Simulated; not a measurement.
Cu(cat)(dadH) (C₈H₈CuN₂O₂), relaxed as a quartet with UKS r2SCAN-D4/def2-SVP, starting from the r2SCAN-D4/def2-SVP geometry of the neutral doublet. Force threshold 0.03 eV/Å.

At r2SCAN-D4/def2-SVP a doublet of charge 0 lies 0.28 eV below the quartet, each at its own geometry.

Start:

Cartesian coordinates in Å:
```
Cu 0.699 -0.841 -0.656
O 0.971 0.418 0.815
C -0.127 1.042 1.071
C -0.249 2.042 2.074
C -1.475 2.644 2.300
C -2.622 2.283 1.539
C -2.548 1.321 0.546
C -1.308 0.684 0.272
O -1.149 -0.204 -0.649
H 0.641 2.305 2.653
H -1.570 3.406 3.078
H -3.574 2.781 1.743
H -3.419 1.036 -0.050
N 0.539 -2.669 -1.385
C 1.586 -3.028 -2.089
C 2.736 -2.172 -1.961
N 2.497 -0.983 -1.460
H -0.304 -3.215 -1.573
H 1.603 -3.914 -2.737
H 3.737 -2.509 -2.264
H 3.334 -0.430 -1.266
```

Q: Estimate the energy that the relaxation releases and the steps that it takes.

A: 0.44 eV, in 10 steps; 71 s on 2 threads of AMD EPYC 7R13 on a shared host and a share (18 GiB) of an NVIDIA H100 80GB HBM3. The force fell under the threshold at step 8, but the optimiser went on. No frequencies were taken in this run, so the end may be a saddle point.

Q: Does the start keep its bonding and symmetry?

A: By distances, no bond broke or formed. The bond that changes most is Cu1–N14, from 1.97 to 1.94 Å (atoms count from 1). Point group C2 at the start, C2v at the end, both within 0.05 Å.

Q: Predict the relaxed structure.

A: 
```
atom   x (Å)   y (Å)   z (Å)
 Cu1   0.714  -0.859  -0.669
  O2   1.012   0.658   0.556
  C3  -0.101   1.170   0.936
  C4  -0.202   2.280   1.821
  C5  -1.449   2.759   2.171
  C6  -2.643   2.163   1.663
  C7  -2.596   1.085   0.800
  C8  -1.334   0.556   0.408
  O9  -1.193  -0.441  -0.386
 H10   0.721   2.726   2.202
 H11  -1.532   3.611   2.852
 H12  -3.610   2.574   1.966
 H13  -3.501   0.618   0.403
 N14   0.435  -2.353  -1.880
 C15   1.579  -2.903  -2.287
 C16   2.760  -2.316  -1.779
 N17   2.589  -1.284  -0.953
 H18  -0.432  -2.753  -2.230
 H19   1.606  -3.758  -2.973
 H20   3.755  -2.690  -2.050
 H21   3.421  -0.842  -0.570
```
Bond lengths: 7 × C–C 1.38 to 1.47 Å; 2 × Cu–O 1.97 Å; 2 × C–N 1.33 Å; 2 × C–O 1.28 Å; 2 × Cu–N 1.94 Å; 6 × C–H 1.09 to 1.10 Å; 2 × H–N 1.02 Å.
